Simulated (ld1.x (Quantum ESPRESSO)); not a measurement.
At: one change to a TM potential, before and after

* Element: At (Z = 85)
* Generator: ld1.x (Quantum ESPRESSO) 7.5
* Type: norm-conserving Troullier–Martins (Kleinman–Bylander form)
* Functional: LDA (PZ)
* Relativity: scalar-relativistic
* Frozen core: [Xe] 4f14 5d10
* Valence charge: 7
* Reference configuration: 6s2 6p5
* Partial waves: 6s (bound): rc 1.50 bohr; 6p (bound): rc 2.15 bohr; 6d channel at -0.15 Ry: rc 1.70 bohr
* Local potential: the d channel
* Core correction: none

Change: core correction a·sin(br)/r model core inside 1.82 bohr.

Cutoffs: the cutoffs (Ry, on a coarse ladder) from which the occupation-weighted sum of valence levels, in a spherical-Bessel basis at the reference potential, stays within 10 and 1 mRy of its value at 400 Ry; they do not see the model core or the augmentation charge, which bear on the density cutoff. Errors are all-electron minus pseudo energies relative to the spin-unpolarised reference configuration.

Question: What does the change do?

Answer: The potential gets neither clearly harder nor softer (60 Ry and 110 Ry → 60 Ry and 110 Ry); both files keep a bound ghost (d, p, s); of the 9 tests that both files solve, the error grows in 6 and shrinks in 3 by more than 15 % and 0.3 meV (median size 2.9 → 9.9 meV). A model core, the more so a compact one, raises the density cutoff, which this test does not measure.

```csv
quantity,base,changed
"cutoff, loose",60 Ry,60 Ry
"cutoff, tight",110 Ry,110 Ry
bound ghosts,"s, p, d (extra level of the local part)","s, p, d (extra level of the local part)"
"error for 6s2 6p4, meV [ΔE 10.69 eV]",-2.9,-9.9
"error for 6s2 6p3, meV [ΔE 29.65 eV]",0.0,-45
"error for 6s2 6p2, meV [ΔE 57.61 eV]",+22,-129
"error for 6s2 6p1, meV [ΔE 95.13 eV]",+98,-295
"error for 6s2 6p4.5, meV [ΔE 4.37 eV]",-1.6,-3.0
"error for 6s2 6p5.3, meV [ΔE -1.73 eV]",+1.0,+0.7
"error for 6s1 6p6, meV [ΔE 12.98 eV]",+2.4,-26
"error for 6s2 6p5 (spin-polarised), meV [ΔE -0.11 eV]",+21,+2.8
"error for 6s2 6p4 (spin-polarised), meV [ΔE 10.18 eV]",+110,+3.9
s: phases at 2.34 bohr within 0.05 rad from the reference energy up to (Ry; the scan ends near 5),2.9,2.9
p: phases at 2.34 bohr within 0.05 rad from the reference energy up to (Ry; the scan ends near 5),to the end of the scan,to the end of the scan
d: phases at 2.34 bohr within 0.05 rad from the reference energy up to (Ry; the scan ends near 5),0.4,0.4
```

 A true bound ghost makes a file unfit for plane-wave use even where its test errors are small: the radial tests pick states by their node count and pass the ghost by.

Of two timed runs behind this, the shorter needed 4.1 s of wall time and the longer 4.3 s, on one thread (processor not recorded).
